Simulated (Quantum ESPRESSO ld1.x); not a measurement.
Results of a calculation; reference values are marked as such.
Md III, 99 electrons, occupied as [Rn] 5f13.

Level of theory: Dirac Kohn-Sham, Slater X-alpha with alpha = 1, spin-unpolarised, spherical densities, point nucleus; open shells fill j = l - 1/2 first (ld1.x of Quantum ESPRESSO 7.5).

Energy parts (eV):
part                energy
total              -982385
kinetic            1284449
electron-nucleus  -2605886
Hartree             361430
exchange            -22378

Orbitals (lengths in bohr, moments of r in powers of bohr):
\begin{tabular}{lrrrrrr}
orbital & occ. & eigenvalue (eV) & <r^2> & <1/r> & <r> & small-component weight \\ \hline
1s1/2 & 2 & -146792 & 0.0001972 & 148.3 & 0.01175 & 1.60e-01 \\
2s1/2 & 2 & -28543.2 & 0.002853 & 38.38 & 0.04841 & 3.86e-02 \\
2p1/2 & 2 & -27623.6 & 0.001919 & 38.21 & 0.03861 & 3.87e-02 \\
2p3/2 & 4 & -21397.1 & 0.003071 & 25.48 & 0.05017 & 3.13e-02 \\
3s1/2 & 2 & -7449.51 & 0.01854 & 13.77 & 0.1267 & 1.34e-02 \\
3p1/2 & 2 & -7028.47 & 0.01647 & 13.64 & 0.1183 & 1.34e-02 \\
3p3/2 & 4 & -5554.45 & 0.02246 & 10.25 & 0.1389 & 1.12e-02 \\
3d3/2 & 4 & -4912.52 & 0.01662 & 10.16 & 0.1190 & 1.11e-02 \\
3d5/2 & 6 & -4631.08 & 0.01818 & 9.552 & 0.1249 & 1.06e-02 \\
4s1/2 & 2 & -2019.09 & 0.08414 & 5.907 & 0.2727 & 5.08e-03 \\
4p1/2 & 2 & -1823.10 & 0.08284 & 5.786 & 0.2694 & 4.97e-03 \\
4p3/2 & 4 & -1418.92 & 0.1080 & 4.625 & 0.3084 & 4.12e-03 \\
4d3/2 & 4 & -1115.29 & 0.1045 & 4.458 & 0.3013 & 3.91e-03 \\
4d5/2 & 6 & -1043.69 & 0.1121 & 4.243 & 0.3123 & 3.72e-03 \\
4f5/2 & 6 & -642.158 & 0.1002 & 4.014 & 0.2938 & 3.38e-03 \\
4f7/2 & 8 & -621.948 & 0.1036 & 3.933 & 0.2991 & 3.30e-03 \\
5s1/2 & 2 & -481.345 & 0.3406 & 2.691 & 0.5517 & 1.79e-03 \\
5p1/2 & 2 & -399.596 & 0.3617 & 2.575 & 0.5673 & 1.68e-03 \\
5p3/2 & 4 & -293.311 & 0.4731 & 2.125 & 0.6490 & 1.35e-03 \\
5d3/2 & 4 & -174.924 & 0.5658 & 1.908 & 0.7057 & 1.13e-03 \\
5d5/2 & 6 & -159.183 & 0.6111 & 1.820 & 0.7334 & 1.06e-03 \\
5f5/2 & 6 & -28.1771 & 1.228 & 1.321 & 1.007 & 5.95e-04 \\
5f7/2 & 7 & -25.8076 & 1.315 & 1.281 & 1.040 & 5.64e-04 \\
6s1/2 & 2 & -82.6978 & 1.639 & 1.119 & 1.211 & 4.37e-04 \\
6p1/2 & 2 & -57.9785 & 2.021 & 0.9965 & 1.341 & 3.52e-04 \\
6p3/2 & 4 & -41.1940 & 2.888 & 0.8042 & 1.602 & 2.43e-04 \\
\end{tabular}

The highest occupied level is 5f7/2 at -25.808 eV. The density falls to 0.001 e/bohr^3 at r = 3.31 bohr. For comparison, the ionisation energy in NIST's Atomic Spectra Database is 24.3 eV (semi-empirical). In exact Kohn-Sham theory the highest level is minus the ionisation energy, but local and semilocal functionals leave it too shallow, through self-interaction and a potential that decays too fast; potentials with the right tail come closer.

Beside tabulated values, note that spin-unpolarised runs miss the spin-polarisation part of the exchange energy of open shells.

The run behind this took 1.7 s of wall time on one thread (processor not recorded).
